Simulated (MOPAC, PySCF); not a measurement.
(C6H5Sn)4S6, neutral singlet in the gas phase. In the def2 sets core potentials replace the inner electrons of Sn.

Cartesian coordinates (Å):
```xyz
54

Sn     1.3531     1.3567     1.3533
Sn     1.3589    -1.3585    -1.3651
Sn    -1.3555     1.3567    -1.3657
Sn    -1.3523    -1.3600     1.3512
S      2.8730    -0.0452     0.0287
S      0.0486     2.8759    -0.0440
S     -0.0004    -0.0019     2.8755
S     -2.8709     0.0428     0.0262
S     -0.0459    -2.8786    -0.0448
S      0.0021    -0.0009    -2.8837
C      2.5856     2.5964     2.6016
C      3.1045     2.0833     3.8056
C      3.9141     2.8949     4.6166
C      4.2028     4.2132     4.2283
C      3.6813     4.7249     3.0293
C      2.8715     3.9188     2.2130
H      2.8762     1.0528     4.1208
H      4.3197     2.4943     5.5583
H      4.8373     4.8473     4.8662
H      3.9037     5.7595     2.7258
H      2.4606     4.3283     1.2763
C      2.6029    -2.6000    -2.6009
C      2.0198    -3.3826    -3.6160
C      2.8327    -4.1938    -4.4238
C      4.2219    -4.2230    -4.2203
C      4.8024    -3.4410    -3.2091
C      3.9952    -2.6280    -2.3969
H      0.9317    -3.3630    -3.7859
H      2.3770    -4.8057    -5.2174
H      4.8568    -4.8594    -4.8555
H      5.8914    -3.4615    -3.0496
H      4.4572    -2.0152    -1.6061
C     -2.5985     2.5996    -2.6010
C     -3.9917     2.6217    -2.4027
C     -4.7984     3.4362    -3.2141
C     -4.2165     4.2254    -4.2188
C     -2.8263     4.2021    -4.4166
C     -2.0140     3.3894    -3.6097
H     -4.4548     2.0034    -1.6168
H     -5.8881     3.4522    -3.0588
H     -4.8509     4.8630    -4.8533
H     -2.3694     4.8196    -5.2051
H     -0.9251     3.3747    -3.7750
C     -2.5879    -2.5986     2.5976
C     -2.8737    -3.9213     2.2099
C     -3.6867    -4.7256     3.0248
C     -4.2114    -4.2118     4.2216
C     -3.9228    -2.8933     4.6089
C     -3.1100    -2.0835     3.7993
H     -2.4604    -4.3324     1.2749
H     -3.9091    -5.7604     2.7221
H     -4.8485    -4.8444     4.8583
H     -4.3309    -2.4910     5.5489
H     -2.8818    -1.0527     4.1138
```
Charge 0, spin multiplicity 1.

All levels are single points at this geometry (PBE-D3(BJ)/def2-SVP); Pople sets use spherical d functions. Orbital energies aren't observables, and empty levels follow the basis.

| level | HOMO (eV) | LUMO (eV) | gap (eV) | dipole (D) | vertical IE, Delta-SCF (eV) |
|---|---|---|---|---|---|
| PBE-D3(BJ)/def2-SVP in PySCF | -5.83 | -2.66 | 3.17 | 0.02 | – |
| PBE0-D3(BJ)/def2-SVP in PySCF | -7.12 | -1.97 | 5.15 | 0.01 | 8.23 |
| AM1 in MOPAC | -9.59 | -3.66 | 5.93 | 0.04 | – |
| PM3 in MOPAC | -9.99 | -3.84 | 6.15 | 0.02 | – |
| PM6 in MOPAC | -9.72 | -2.29 | 7.43 | 0.02 | – |
| PM7 in MOPAC | -9.39 | -1.94 | 7.45 | 0.02 | – |
